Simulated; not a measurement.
All-electron atom: the holmium ion Ho3+ in [Xe] 4f10.

Calculated with a radial shooting solver on a logarithmic mesh with Libxc functionals: scalar-relativistic Kohn-Sham, LDA (Slater exchange, Perdew-Wang correlation), spin-polarised, spherical densities, finite nucleus; open shells are filled with parallel spins first (spin-orbit coupling, left out, can overturn this in heavy ions); Fermi nuclear charge, rms radius 5.2022 fm.

Energy parts (eV):
part                      energy
total                 -343014.58
kinetic                370809.35
electron-nucleus      -838693.45
Hartree                131977.91
exchange-correlation    -7108.39

Orbitals (lengths in bohr, moments of r in powers of bohr; <r^-3> diverges for s and p1/2; r(90%) holds 90 % of the orbital's charge):
orbital  occ.  eigenvalue (eV)  r(90%)  <r^-3>   <1/r>      <r^2>
1s down     1        -55469.46  0.0376       -   75.97  0.0005891
1s up       1        -55469.46  0.0376       -   75.97  0.0005891
2s up       1        -9307.145   0.136       -   17.67   0.009182
2s down     1        -9307.068   0.136       -   17.67   0.009182
2p up       3        -8253.831   0.127   13530   16.38   0.007445
2p down     3        -8253.775   0.127   13530   16.38   0.007445
3s up       1        -2105.086   0.337       -   6.506    0.06054
3s down     1        -2103.316   0.337       -   6.510    0.06049
3p up       3        -1783.088   0.343    2894   6.092    0.06084
3p down     3        -1781.329   0.343    2898   6.095    0.06077
3d up       5        -1373.050   0.324   386.1   5.778    0.05081
3d down     5        -1371.678   0.323   386.7   5.782    0.05073
4s up       1        -443.3459   0.745       -   2.754     0.3038
4s down     1        -439.7260   0.746       -   2.753     0.3039
4p up       3        -337.1549   0.800   656.3   2.523     0.3437
4p down     3        -333.5967   0.800   655.3   2.522     0.3441
4d up       5        -193.5525   0.894   73.56   2.230     0.4103
4d down     5        -190.0877   0.896   73.33   2.227     0.4117
5s up       1         -81.1435    1.79       -   1.066      1.745
5s down     1         -79.4953    1.81       -   1.056      1.773
5p up       3         -55.3152    2.11   91.49  0.9023      2.371
5p down     3         -54.0948    2.14   88.50  0.8909      2.424
4f up       7         -36.7613    1.32   10.57   1.675     0.7812
4f down     3         -33.6911    1.37   10.31   1.651     0.8302

The highest occupied level is 4f down at -33.691 eV. Summed over all electrons, <r^2> = 33.70 bohr^2, which gives a Langevin (diamagnetic) susceptibility term of -26.7 x 10^-6 cm^3/mol. The density falls to 0.001 e/bohr^3 at r = 3.15 bohr. The spin density at the nucleus is -0.22 e/bohr^3 (1s 0.01, 2s -1.17, 3s -11.13, 4s 2.35, 5s 9.72). The electron density at the nucleus is 8.438e+05 e/bohr^3 (large components only).

The calculation behind this took 0.27 s (wall time) on one thread (processor not recorded).
